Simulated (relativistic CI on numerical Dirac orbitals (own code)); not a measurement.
# Forbidden transitions in Sg84+

These numbers are calculated, not measured: Dirac-Coulomb-Breit CI, separate exchange-only KLI orbitals for each configuration, a model potential for QED, unscaled Slater integrals (own radial code, finite nucleus).

CI space (outside the closed core [Ne]): 3s²3p⁶3d⁴, 3s²3p⁵3d⁵, 3s²3p⁴3d⁶, 3s3p⁶3d⁵, 3p⁶3d⁶, 3s3p⁵3d⁶, 3s²3p⁶3d³4s, 3s²3p⁶3d³4p, 3s²3p⁶3d³4d, 3s²3p⁵3d⁴4s, 3s²3p⁶3d³4f, 3s²3p⁶3d²4s², 3s²3p⁶3d²4s4p, 3s²3p⁶3d²4s4d, 3s²3p⁶3d³5s, 3s²3p⁶3d²4p². Levels of other configurations are missing.

```tsv
λ vac (Å)	Lower	Upper	Type	A (s⁻¹)	gf	Branching (%)
29.580	3s²3p⁶3d⁴ ³F3 [5]	3s²3p⁶3d⁴ ³F4 [17]	M1	1.44e+08	1.70e-04	99.1
30.148	3s²3p⁶3d⁴ ³F3 [5]	3s²3p⁶3d⁴ ³F2 [16]	M1	3.93e+08	2.68e-04	76.0
30.486	3s²3p⁶3d⁴ ⁵D2 [6]	3s²3p⁶3d⁴ ³D1 [28]	M1	5.72e+08	2.39e-04	40.3
30.649	3s²3p⁶3d⁴ ⁵D0 [7]	3s²3p⁶3d⁴ ³D1 [28]	M1	5.04e+08	2.13e-04	35.5
31.109	3s²3p⁶3d⁴ ¹G4 [3]	3s²3p⁶3d⁴ ³F3 [13]	M1	2.59e+08	2.63e-04	71.6
31.180	3s²3p⁶3d⁴ ⁵D2 [6]	3s²3p⁶3d⁴ ⁵D3 [25]	M1	6.84e+08	6.98e-04	55.8
31.486	3s²3p⁶3d⁴ ³H5 [10]	3s²3p⁶3d⁴ ³H6 [26]	M1	2.62e+08	5.06e-04	52.8
31.683	3s²3p⁶3d⁴ ¹I6 [11]	3s²3p⁶3d⁴ ³H6 [26]	M1	2.33e+08	4.57e-04	47.1
31.696	3s²3p⁶3d⁴ ⁵D1 [2]	3s²3p⁶3d⁴ ⁵D0 [7]	M1	1.22e+09	1.84e-04	100.0
31.709	3s²3p⁶3d⁴ ³H4 [8]	3s²3p⁶3d⁴ ⁵D4 [24]	M1	7.79e+08	1.06e-03	69.9
31.872	3s²3p⁶3d⁴ ⁵D1 [2]	3s²3p⁶3d⁴ ⁵D2 [6]	M1	7.91e+08	6.02e-04	81.1
31.902	3s²3p⁶3d⁴ ⁵D3 [9]	3s²3p⁶3d⁴ ⁵D3 [25]	M1	4.11e+08	4.39e-04	33.5
31.927	3s²3p⁶3d⁴ ¹D2 [4]	3s²3p⁶3d⁴ ³D1 [12]	M1	5.16e+08	2.36e-04	99.8
32.116	3s²3p⁶3d⁴ ⁵D3 [9]	3s²3p⁶3d⁴ ⁵D4 [24]	M1	2.42e+08	3.36e-04	21.7
32.289	3s²3p⁶3d⁴ ¹G4 [3]	3s²3p⁶3d⁴ ³H5 [10]	M1	2.80e+08	4.82e-04	99.9
32.657	3s²3p⁶3d⁴ ³G4 [14]	3s²3p⁶3d⁴ ³G5 [27]	M1	2.32e+08	4.09e-04	37.3
32.841	3s²3p⁶3d⁴ ¹G4 [3]	3s²3p⁶3d⁴ ³H4 [8]	M1	5.52e+08	8.03e-04	89.7
32.867	3s²3p⁶3d⁴ ³P0 [1]	3s²3p⁶3d⁴ ⁵D1 [2]	M1	6.12e+08	2.97e-04	100.0
33.269	3s²3p⁶3d⁴ ¹D2 [4]	3s²3p⁶3d⁴ ⁵D3 [9]	M1	2.50e+08	2.91e-04	41.2
33.671	3s²3p⁶3d⁴ ³F3 [5]	3s²3p⁶3d⁴ ⁵D3 [9]	M1	3.49e+08	4.15e-04	57.5
```

Terms are leading LS components. Brackets give the number of a level in order of energy, since labels repeat. The list gives strong lines, with weight on those to low levels, among the lowest 200 of 2424 levels, so that lines to higher ones, which can be the strongest, are missing. Levels whose partners in the same complex of configurations lie outside the list can be far off, and so can their lines. Rates are taken at the computed energies, electric ones in the length gauge.

At this charge energies of transitions that change n are usually good to better than 1 %, and those within a shell (Δn = 0) to a few per cent.

LS names give the leading component of a level, which can be under half, so a name can repeat, a term be missing and a line seem to break the LS rules.

Time and hardware: the calculation behind this took 0.96 s on one thread (processor not recorded).
